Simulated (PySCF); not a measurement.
Isomers C$_{5}$H$_{9}$ClOSi:

A. SMILES O=C(/C=C/Cl)CC[SiH3]
B. `Cl/C(=C/[SiH2]C)C(C)=O`
C. SMILES C#C[Si@@H](Cl)[C@@H](C)OC

Spectrum 1. ¹H NMR (400 MHz, computed): δ 7.40 (t, 1H), 4.51 (m, 2H), 2.55 (s, 3H), 0.23 (t, 3H). ¹³C{¹H} NMR (computed): δ 202.5 (C), 160.6 (CH), 148.4 (C), 30.7 (CH3), -7.1 (CH3).

Spectrum 2. ¹H NMR (400 MHz, computed): δ 5.14 (m, 1H), 3.50 (s, 3H), 3.25 (m, 1H), 2.13 (d, 1H), 1.45 (d, 3H). ¹³C{¹H} NMR (computed): δ 105.4 (CH), 87.7 (C), 77.9 (CH), 59.7 (CH3), 16.7 (CH3).

Spectrum 3. ¹H NMR (400 MHz, computed): δ 7.77 (d, 1H), 6.52 (d, 1H), 3.92 (t, 3H), 2.71 (t, 2H), 0.91 (m, 2H). ¹³C{¹H} NMR (computed): δ 200.5 (C), 153.9 (CH), 136.0 (CH), 44.5 (CH2), 5.2 (CH2).

- shieldings: GIAO PBE0/pcSseg-1
- GFN2-xTB structure
- code: PySCF
- no relativistic terms, averaged over atoms made equivalent by symmetry, fast rotation or ring inversion, a single conformation, no solvent model

δ = σ(ref) − σ, references computed at the same level: TMS for ¹H and ¹³C. Where no couplings were computed, multiplicities follow the n + 1 count of equivalent neighbours, and m marks all less simple cases (inequivalent or close neighbours, rings, F or P nearby). Shifts are as computed. Against solution values, carbons near 30 ppm lie about +3 ppm off and those near 130 ppm about +5 ppm; carbons on Cl a further +6 ppm. Of 1309 compounds with measured shifts, 239 miss one by over three times the rms of a fit or turn the order of signals round; such compounds aren't used in these exercises. Carbons bonded to Cl come out too deshielded.

**Question.** Match each spectrum to its structure.

**Answer.** 1–B, 2–C, 3–A.

- Spectrum 1 (B): 5 ¹³C signals; δC 202.5 is a ketone carbonyl carbon; δC 160.6 is a β carbon of a C=C–C=O unit.
- Spectrum 2 (C): 5 ¹³C signals; δC 87.7 is an alkyne carbon; δC 77.9 is an sp3 CH bonded to O and Si.
- Spectrum 3 (A): 5 ¹³C signals; δC 200.5 is a ketone carbonyl carbon; δC 153.9 is a β carbon of a C=C–C=O unit.

Cost: 3 timed runs behind this (PBE0/pcSseg-1 NMR shielding; inputs of 17 atoms) needed 33 to 63 s of wall time each, on one thread of Arm Neoverse N1 or Arm Neoverse V2. The hosts were shared, so the times are rough.
